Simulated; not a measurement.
trans-NiMe2(CO)2 (C₄H₆NiO₂). The state is a singlet with charge 0. Geometry PBE-D4/def2-SVP, basis def2-TZVP.

| run | HOMO (eV) | LUMO (eV) |
| --- | --- | --- |
| A | -7.22 | -2.32 |
| B | -5.82 | -3.29 |
| C | -7.08 | -2.36 |
| D | -6.03 | -3.19 |

No other spin state of charge 0 was run. Another isomer (singlet) lies 0.02 eV lower at PBE0-D4/def2-TZVP; other spin states weren't run for this one.

The runs used PBE, PBE0, r2SCAN, r2SCAN0. Estimate which is which.

A r2SCAN0 (25 % exact exchange); B PBE (0 % exact exchange); C PBE0 (25 % exact exchange); D r2SCAN (0 % exact exchange). Exact exchange lowers occupied and raises empty levels; among semilocal functionals meta-GGAs tend to open the gap a little, and such runs are hard to tell apart. The gap grows from 2.53 eV (PBE) to 4.90 eV (r2SCAN0). The restricted singlet is unstable towards broken spin symmetry in Hartree–Fock (as tested in another run); at r2SCAN0-D4/def2-TZVP, PBE-D4/def2-TZVP, PBE0-D4/def2-TZVP, r2SCAN-D4/def2-TZVP this wasn't settled.

Time and hardware: 4 timed runs behind this (inputs of 13 atoms) needed 3.4 to 7 s of wall time each, on 4 threads of AMD EPYC 7B13. The hosts were shared with other jobs. The program was a development build.
